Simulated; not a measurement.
Basis sets compared for cis-Ni(MeOH)2(malonaldehydate)2 (C₈H₁₄NiO₆). Charge 0, multiplicity 3. Geometry PBE-D4/def2-SVP. The program on 2 threads of AMD EPYC 7R13 on a shared host and a share (18 GiB) of an NVIDIA H100 80GB HBM3; times are rough, and most runs start from earlier orbitals.

```xyz
29

C     2.3488    1.8415    0.6732
C     2.1947   -1.3675   -1.6349
C    -2.3309    1.7729   -0.3920
C    -2.3850    1.4642   -1.7636
C    -1.4366    0.6673   -2.4462
C    -0.1714   -0.8355    2.7867
C    -1.1364   -1.8315    2.5095
C    -1.5779   -2.1802    1.2199
Ni   -0.0757   -0.0080    0.0161
O     1.1421    1.7701   -0.0895
O     1.4060   -1.5054   -0.4509
O    -1.4759    1.3805    0.4708
O    -0.4287    0.0722   -1.9614
O     0.4180   -0.0739    1.9637
O    -1.2375   -1.6624    0.1039
H     0.4362    2.2671    0.3798
H     2.7387    2.8826    0.6997
H     3.0973    1.2045    0.1626
H     2.2027    1.4572    1.7040
H     0.6843   -2.1504   -0.6196
H     2.7381   -2.3112   -1.8601
H     2.9434   -0.5753   -1.4394
H     1.5755   -1.0616   -2.5035
H    -3.1273    2.4593   -0.0062
H    -3.2042    1.8996   -2.3542
H    -1.5922    0.5524   -3.5499
H     0.1110   -0.7089    3.8635
H    -1.5459   -2.3953    3.3603
H    -2.3111   -3.0245    1.1578
```

Single mean-field runs in def2-TZVP are fitted with def2-universal-jkfit.

Binding counts from free atoms (C triplet, Ni triplet, O triplet, H doublet) in the same basis, without a counterpoise term.

| level | functions | energy (Eh) | HOMO (eV) | LUMO (eV) | binding per atom (eV) | wall time |
| --- | --- | --- | --- | --- | --- | --- |
| PBE-D4/def2-SVP | 297 | -2271.1758 | -4.17 | -2.49 | 4.61 | 3.8 s |
| PBE0-D4/def2-SVP | 297 | -2271.1996 | -6.23 | -1.00 | 4.46 | 6 s |

Estimate the rows for PBE-D4/def2-TZVP (with forces), PBE0-D4/def2-TZVP.


```tsv
level	functions	energy (Eh)	HOMO (eV)	LUMO (eV)	binding per atom (eV)	wall time
PBE-D4/def2-TZVP (with forces)	563	-2272.2504	-4.40	-2.83	4.50	5.5 s
PBE0-D4/def2-TZVP	563	-2272.2582	-6.35	-1.18	4.36	5 s
```
